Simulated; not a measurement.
Molecular dynamics of CH5BClFOSi

input.yaml

```yaml
crystal:
  periodic: [false, false, false]
  atoms:
    - { symbol: F, position_ang: [-2.396594, -0.938576, 1.663414] }
    - { symbol: C, position_ang: [-1.535323, -0.207122, 0.834751] }
    - { symbol: O, position_ang: [-0.743937, -1.187498, 0.092695] }
    - { symbol: Si, position_ang: [0.38555, -0.405809, -0.953347] }
    - { symbol: B, position_ang: [1.780375, 0.605357, 0.021234] }
    - { symbol: Cl, position_ang: [3.097284, 1.420081, -0.860153] }
    - { symbol: H, position_ang: [-2.142253, 0.453983, 0.14351] }
    - { symbol: H, position_ang: [-0.887186, 0.472933, 1.46762] }
    - { symbol: H, position_ang: [-0.304077, 0.493971, -1.863388] }
    - { symbol: H, position_ang: [0.983965, -1.479152, -1.716664] }
    - { symbol: H, position_ang: [1.827498, 0.714832, 1.190828] }
basis:
  gaussian: { orbitals: STO-3G }
hamiltonian:
  xc: b3lyp
  dispersion: d4
md:
  timestep: 0.5
  n_steps: 153
  ensemble: nvt_langevin
  temperature: 700.0
  initial_velocities: maxwell_boltzmann
  seed: 807931
  friction: 0.05
scf:
  lower_state_search: "off"
```

Run as:

```bash
$ dft run input.yaml --threads 1 --pin off --max-ram 2048MiB --backend cpu --events-out ev --progress --plain --runs-dir out
```

It starts from a relaxed structure.

Output, in part (step lines, the closing report, with atoms numbered from 0):

```
md step     0: t =     0.00 fs  T =   636.4 K  F+E_penalty+E_count = -26643.00570331 eV  E_kin = 0.904820 eV  (14 SCF iters)
[... lines left out ...]
Total energy: -26642.28349597 eV, -979.0858596885 hartree
Atom 0 at    -2.127307    -0.702374     1.858620 Å, force     0.890497     0.954339    -1.035819 eV/Å
Atom 1 at    -1.334225    -0.082865     0.840060 Å, force    -0.820267     0.040558    -0.066941 eV/Å
Atom 2 at    -0.792979    -1.258514     0.024195 Å, force     0.444165     2.529721    -0.532484 eV/Å
Atom 3 at     0.304436    -0.346462    -1.105492 Å, force     0.776001    -0.649743     0.820243 eV/Å
Atom 4 at     1.707885     0.525688     0.121053 Å, force    -0.869132    -0.323809    -1.452118 eV/Å
Atom 5 at     2.930667     1.480916    -0.749558 Å, force     0.341430     0.215386     0.129782 eV/Å
Atom 6 at    -1.945949     0.725361     0.239111 Å, force     0.122264    -1.736851     0.320716 eV/Å
Atom 7 at    -0.533134     0.628669     1.264844 Å, force    -0.081463    -1.215306     0.297846 eV/Å
Atom 8 at    -0.507343     0.672042    -1.758821 Å, force     0.169514    -0.014969     0.056271 eV/Å
Atom 9 at     1.028287    -1.099219    -2.209817 Å, force    -1.007242     0.320496     1.336236 eV/Å
Atom 10 at     1.805842     0.486060     1.286616 Å, force     0.034231    -0.119822     0.126267 eV/Å
Dipole moment:    -0.047199     0.080900    -0.103588 e Å
```

The steps, from the saved trajectory:

| time (fs) | T (K) | potential energy less start (eV) |
| --- | --- | --- |
| 0 | 636 | 0.000 |
| 2.5 | 440 | 0.179 |
| 5 | 360 | 0.266 |
| 7.5 | 480 | 0.379 |
| 10 | 419 | 0.347 |
| 12.5 | 469 | 0.354 |
| 15 | 428 | 0.331 |
| 17.5 | 466 | 0.286 |
| 20 | 476 | 0.431 |
| 22.5 | 417 | 0.532 |
| 25 | 551 | 0.452 |
| 27.5 | 448 | 0.598 |
| 30 | 484 | 0.604 |
| 32.5 | 424 | 0.606 |
| 35 | 517 | 0.475 |
| 37.5 | 473 | 0.474 |
| 40 | 547 | 0.421 |
| 42.5 | 370 | 0.528 |
| 45 | 411 | 0.573 |
| 47.5 | 485 | 0.465 |
| 50 | 404 | 0.473 |
| 52.5 | 563 | 0.421 |
| 55 | 406 | 0.594 |
| 57.5 | 474 | 0.467 |
| 60 | 498 | 0.371 |
| 62.5 | 596 | 0.380 |
| 65 | 668 | 0.402 |
| 67.5 | 600 | 0.391 |
| 70 | 446 | 0.584 |
| 72.5 | 670 | 0.595 |
| 75 | 712 | 0.653 |

The run went to its last step. The mean temperature of the second half is 25 % below the set value. A run of 0.076 ps of so small a system gives no equilibrium averages. Limits of this set-up: minimal basis.

The same pairs are bonded in the first frame and the last. Pairs count as bonded within 1.25 times the sum of covalent radii (0.12 Å more for H–H).

Last frame:

```xyz
11
Properties=species:S:1:pos:R:3
F -2.127 -0.702 1.859
C -1.334 -0.083 0.840
O -0.793 -1.258 0.024
Si 0.304 -0.346 -1.105
B 1.708 0.526 0.121
Cl 2.931 1.481 -0.750
H -1.946 0.725 0.239
H -0.533 0.629 1.265
H -0.507 0.672 -1.759
H 1.028 -1.099 -2.210
H 1.806 0.486 1.287
```

The run took 5.5 min on 1 thread of Arm Neoverse V1, with other jobs on the host, peak memory 0.098 GiB.
